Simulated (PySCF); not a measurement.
# Structure from NMR data

The spectra below were simulated for a compound C2H9NO3Si3.

1H NMR (600 MHz, computed): δ 8.38 (d, 1H), 5.27 (m, 2H), 5.24 (m, 2H), 4.93 (m, 1H), 3.70 (s, 3H).

13C{1H} NMR (computed): δ 179.6, 57.5.

Non-relativistic, single conformer, one averaged value for each set of equivalent atoms, no solvent model. PBE0-D3(BJ)/def2-SVP structure; PBE0/pcSseg-1 with gauge-including orbitals; PySCF.

Shifts are taken against calculated references (same method and geometry level): 1H (31.27 ppm) and 13C (184.41 ppm) vs TMS.

Deduce the structure.

## Answers


- The formula gives 2 degrees of unsaturation (1 ring in the answer).
- 2 carbon signals for 2 carbons: no two carbons are equivalent.
- Carbon types of the structure: 1 × CH, 1 × CH3, leaving 5 H on heteroatoms.
- δC 179.6: C=N carbon.
- δC 57.5: methyl carbon bonded to N; the inductive effect lowers its shielding.
- δH 8.38: hydrogen on a C=N carbon.
- δH 5.27, 5.24: hydrogen on a silicon bonded to 2 O, in a 6-membered ring.
- δH 4.93: hydrogen on a silicon bonded to C, 2 O, in a 6-membered ring.
- δH 3.70: hydrogen on a methyl carbon bonded to N; its carbon carries N, which withdraws density.

These data were computed for `C/N=C/[SiH]1O[SiH2]O[SiH2]O1`.

The shifts were computed for this structure.

Shifts are as computed. Against solution values, carbons near 30 ppm lie about +2 ppm off and those near 130 ppm about +5 ppm. Of 1211 compounds with measured shifts, 218 miss one by over three times the rms of a fit or turn the order of signals round; such compounds aren't used in these exercises. Multiplicities follow the n + 1 count of equivalent neighbours, as no J values were calculated; m marks all less simple cases, F and P coupling included.

Time and hardware: the PBE0/pcSseg-1 NMR shielding run behind this (18 atoms in its input) took 77 s of wall time on one thread of Arm Neoverse N1, with a peak memory of 1 GiB. The host was shared, so the time is rough.
